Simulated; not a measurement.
Og I, 118 electrons, occupied as [Rn] 5f14 6d10 7s2 7p6 (a chosen configuration; the ground configuration is not known).

Method: Dirac Kohn-Sham, HCTH/407, spin-unpolarised, spherical densities, point nucleus; computed with a radial shooting solver on a logarithmic mesh with Libxc functionals.

Energy parts (eV):
| part | energy |
|---|---|
| total | -1502610.11 |
| kinetic | 2416568.62 |
| electron-nucleus | -4418132.30 |
| Hartree | 521136.17 |
| exchange-correlation | -22182.59 |

Orbitals (lengths in bohr, moments of r in powers of bohr; r(max) is where P^2 peaks):
orbital  occ.  eigenvalue (eV)      <r^4>    r(max)  small-component weight
1s1/2       2        -224799.6  4.174e-08  0.004353                2.43e-01
2s1/2       2        -47057.58  4.792e-06   0.03058                6.08e-02
2p1/2       2        -45572.72  2.451e-06   0.01908                6.09e-02
2p3/2       4        -30619.21  9.228e-06   0.03247                4.34e-02
3s1/2       2        -12766.80  0.0001777   0.08948                2.13e-02
3p1/2       2        -12131.13  0.0001431   0.08116                2.13e-02
3p3/2       4        -8472.340  0.0003707    0.1069                1.60e-02
3d3/2       4        -7642.121  0.0002199   0.08034                1.60e-02
3d5/2       6        -7072.303  0.0002751   0.08633                1.50e-02
4s1/2       2        -3760.146   0.003335    0.1991                8.42e-03
4p1/2       2        -3462.609   0.003210    0.1939                8.29e-03
4p3/2       4        -2399.856   0.007202    0.2405                6.28e-03
4d3/2       4        -1990.627   0.006670    0.2264                6.04e-03
4d5/2       6        -1832.635   0.007987    0.2377                5.67e-03
4f5/2       6        -1297.452   0.006241    0.1926                5.31e-03
4f7/2       8        -1250.105   0.006782    0.1974                5.15e-03
5s1/2       2        -1042.040    0.04639    0.3944                3.30e-03
5p1/2       2        -909.0627    0.05024    0.3976                3.17e-03
5p3/2       4        -591.9216     0.1098    0.4830                2.34e-03
5d3/2       4        -414.4583     0.1374    0.4946                2.09e-03
5d5/2       6        -372.1986     0.1649    0.5170                1.94e-03
5f5/2       6        -158.8184     0.2824    0.5410                1.52e-03
5f7/2       8        -148.9693     0.3097    0.5524                1.46e-03
6s1/2       2        -224.2918     0.6921    0.7631                1.09e-03
6p1/2       2        -173.3912     0.8755    0.7952                9.76e-04
6p3/2       4         -97.2663      2.175    0.9820                6.44e-04
6d3/2       4         -39.7447      4.885     1.116                4.50e-04
6d5/2       6         -32.7194      6.367     1.177                3.98e-04
7s1/2       2         -28.1878      18.25     1.606                2.34e-04
7p1/2       2         -15.0309      36.12     1.797                1.70e-04
7p3/2       4          -5.5497      176.4     2.444                7.75e-05

The highest occupied level is 7p3/2 at -5.550 eV. The density falls to 0.001 e/bohr^3 at r = 4.86 bohr.

Cost: the calculation behind this needed 0.23 s on one thread (processor not recorded).
